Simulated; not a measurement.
Molecule: sum formula TaO2H2, net charge 0, quartet state. The spin state was set by rule; other spins were not relaxed. 
Structure (B3LYP-D3(BJ)/def2-TZVP minimum search):
SMILES: [OH][Ta][OH]
```xyz
5

Ta     0.0000     0.0000     0.0000
O      0.0000     0.0000    -1.9019
H      0.0000     0.0000    -2.8555
O      0.0000     0.0000     1.9019
H      0.0000     0.0000     2.8555
```
Charge 0, spin multiplicity 4.

Property: vertical electron affinity (to the triplet state of charge -1; a negative value means that the extra electron is unbound and the number depends on the basis; each state is the SCF solution reached for its spin; the UHF <S^2> is 2.23 for the triplet (pure: 2.00)), in eV. Open shells are spin-unrestricted. No spin-orbit coupling. Past Kr the def2 sets carry scalar-relativistic core potentials. Anions need diffuse functions: def2-D sets add few. 

| level | program | vertical electron affinity (eV) |
|---|---|---|
| SVWN5/def2-TZVPD | unnamed code | 0.81 |
| PBE/def2-TZVPD | unnamed code | 0.48 |
| r2SCAN/def2-TZVPD | unnamed code | ___ |
| B3LYP/def2-TZVPD | unnamed code | 0.63 |
| PBE0/def2-TZVPD | unnamed code | 0.33 |
| BHLYP/def2-TZVPD | unnamed code | 0.37 |
| CAM-B3LYP/def2-TZVPD | unnamed code | 0.55 |
| wB97M-V/def2-TZVPD | unnamed code | ___ |
| wB97X/def2-TZVPD | unnamed code | ___ |

Task: Some entries are withheld; supply them.

Result: 
- r2SCAN/def2-TZVPD, vertical electron affinity (eV): 0.20
- wB97M-V/def2-TZVPD, vertical electron affinity (eV): 0.59
- wB97X/def2-TZVPD, vertical electron affinity (eV): 1.01
